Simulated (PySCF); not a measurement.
A mixed set of molecules.

All values: CAM-B3LYP/def2-SVPD (PySCF) at GFN2-xTB geometries, gas phase, one conformer each. Core orbitals are frozen in the response; Δα² is half the sum of the squared differences of the principal polarisabilities.

**Question.** Rank by mean static polarisability, lowest first.
A. `O=C(F)c1sccc1[SiH3]`
B. `O=[SH]/C=C/C([SiH3])[SiH3]`
C. `C/C=P/N([SiH3])[SiH3]`
D. `[H]/P=P\c1ccccc1`
E. `FC(F)C1=CCN1[SiH3]`
F. `S([SiH3])[SiH2]COC=C`

**Answer.** E (12.06 Å³), A (15.53 Å³), C (16.34 Å³), F (16.91 Å³), B (17.30 Å³), D (17.97 Å³).

**Question.** Rank by dipole moment, lowest first.
A. `[CH2:1]=[CH:2][O:3][CH2:4][SiH2:5][S:6][SiH3:7]` with C1–C2–O3–C4 0°, C2–O3–C4–Si5 179°, O3–C4–Si5–S6 59°, C4–Si5–S6–Si7 -41°
B. `[CH3:1][CH2:2][S:3][c:4]1[cH:5][n:6][cH:7][o:8]1` with C1–C2–S3–C4 180°, C2–S3–C4–C5 180°
C. `[F:1][CH:2]([F:3])/[CH:4]=[C:5]1/[CH2:6][NH:7][SiH2:8]1` with F1–C2–C4–C5 -9°
D. `[O:1]=[C:2]([F:3])[c:4]1[s:5][cH:6][cH:7][c:8]1[SiH3:9]` with O1–C2–C4–S5 180°
E. `[O:1]=[SH:2]/[CH:3]=[CH:4]/[CH:5]([SiH3:6])[SiH3:7]` with O1–S2–C3–C4 -6°, C3–C4–C5–Si6 94°
F. `[CH3:1]/[CH:2]=[P:3]/[N:4]([SiH3:5])[SiH3:6]` with C2–P3–N4–Si5 -141°

**Answer.** F (0.86 D), A (2.21 D), C (2.68 D), B (3.00 D), E (3.20 D), D (3.90 D).

**Question.** Rank by HOMO energy, highest first.
A. `C=COC[SiH2]S[SiH3]`
B. `O=C(F)c1sccc1[SiH3]`
C. `[H]/P=P\c1ccccc1`
D. `N1([SiH3])CC=C1C(F)F`
E. `O=[SH]/C=C/C([SiH3])[SiH3]`
F. `c1(ocnc1)SCC`

**Answer.** F (-7.35 eV), D (-7.53 eV), C (-8.08 eV), E (-8.25 eV), A (-8.45 eV), B (-9.04 eV).

All values together:

| SMILES | formula | μ (D) | HOMO (eV) | LUMO (eV) | α (Å³) | Δα (Å³) | electrons | α per electron (Å³) |
| --- | --- | --- | --- | --- | --- | --- | --- | --- |
| FC(F)C1=CCN1[SiH3] | C4H7F2NSi | 2.33 | -7.53 | 0.86 | 12.06 | 4.00 | 70 | 0.172 |
| [SiH3]S[SiH2][C@@H]1CCO1 | C3H10OSSi2 | 3.67 | -8.24 | 0.77 | 16.16 | 4.32 | 80 | 0.202 |
| FC(F)/C=C1/CN[SiH2]1 | C4H7F2NSi | 2.68 | -8.19 | 0.43 | 12.01 | 4.45 | 70 | 0.172 |
| C=COC[SiH2]S[SiH3] | C3H10OSSi2 | 2.21 | -8.45 | 0.70 | 16.91 | 5.10 | 80 | 0.211 |
| O=[SH]/C=C/C([SiH3])[SiH3] | C3H10OSSi2 | 3.20 | -8.25 | 0.29 | 17.30 | 6.32 | 80 | 0.216 |
| CCSc1cnco1 | C5H7NOS | 3.00 | -7.35 | 0.88 | 13.23 | 7.87 | 68 | 0.195 |
| O=C(F)c1sccc1[SiH3] | C5H5FOSSi | 3.90 | -9.04 | -1.37 | 15.53 | 8.36 | 82 | 0.189 |
| [H]/P=P\c1ccccc1 | C6H6P2 | 2.27 | -8.08 | -1.65 | 17.97 | 10.68 | 72 | 0.250 |
| C/C=P/N([SiH3])[SiH3] | C2H10NPSi2 | 0.86 | -7.60 | -0.04 | 16.34 | 6.98 | 72 | 0.227 |

Conformers: `[F:1][CH:2]([F:3])[C:4]1=[CH:5][CH2:6][N:7]1[SiH3:8]` with F1–C2–C4–C5 119°; `[SiH3:1][S:2][SiH2:3][C@@H:4]1[CH2:5][CH2:6][O:7]1` with Si1–S2–Si3–C4 -41°, S2–Si3–C4–C5 145°; `[F:1][CH:2]([F:3])/[CH:4]=[C:5]1/[CH2:6][NH:7][SiH2:8]1` with F1–C2–C4–C5 -9°; `[CH2:1]=[CH:2][O:3][CH2:4][SiH2:5][S:6][SiH3:7]` with C1–C2–O3–C4 0°, C2–O3–C4–Si5 179°, O3–C4–Si5–S6 59°, C4–Si5–S6–Si7 -41°; `[O:1]=[SH:2]/[CH:3]=[CH:4]/[CH:5]([SiH3:6])[SiH3:7]` with O1–S2–C3–C4 -6°, C3–C4–C5–Si6 94°; `[CH3:1][CH2:2][S:3][c:4]1[cH:5][n:6][cH:7][o:8]1` with C1–C2–S3–C4 180°, C2–S3–C4–C5 180°; `[O:1]=[C:2]([F:3])[c:4]1[s:5][cH:6][cH:7][c:8]1[SiH3:9]` with O1–C2–C4–S5 180°; `[H]/[P:1]=[P:2]\[c:3]1[cH:4][cH:5][cH:6][cH:7][cH:8]1` with P1–P2–C3–C4 55°; `[CH3:1]/[CH:2]=[P:3]/[N:4]([SiH3:5])[SiH3:6]` with C2–P3–N4–Si5 -141°.

**Question.** How closely does the mean polarisability follow the number of electrons in this set?

**Answer.** The correlation coefficient is 0.60; α per electron runs from 0.172 to 0.250 Å³.

Run times: 9 timed runs behind this (TDDFT CAM-B3LYP/def2-SVPD; inputs of 14 to 17 atoms) needed 42 s to 2.9 min of wall time each (median 2 min), on one thread of various Arm Neoverse and Intel Xeon processors (where recorded). Some hosts were shared with other jobs.
